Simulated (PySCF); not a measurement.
HAt⁺ at PBE

Level: PBE. basis H cc-pVDZ, At cc-pVDZ-PP with ECP60; scalar-relativistic core potentials; PySCF 2.14.

```
state                                                                                                              : ²Π (doublet), unpaired electrons π ↑
bond length                                                                                                        : 3.293 bohr
harmonic wavenumber                                                                                                : 2025 cm⁻¹
force constant                                                                                                     : 2.42 mdyn/Å
rotational constant Be                                                                                             : 5.534 cm⁻¹
anharmonicity ωexe                                                                                                 : 33.0 cm⁻¹
vibration–rotation constant αe                                                                                     : 0.140 cm⁻¹
bond order (Mayer)                                                                                                 : 0.97
dipole moment (positive dipole points towards At; it is taken about the centre of mass and depends on that origin) : -0.88 D
```

Spin–orbit coupling is left out, which matters for elements this heavy, above all for dissociation energies. Counting both spins, an empty level lies below a filled one in this solution, because spin and occupation are held. The state was picked by a PBE0 search and need not be the measured ground state.
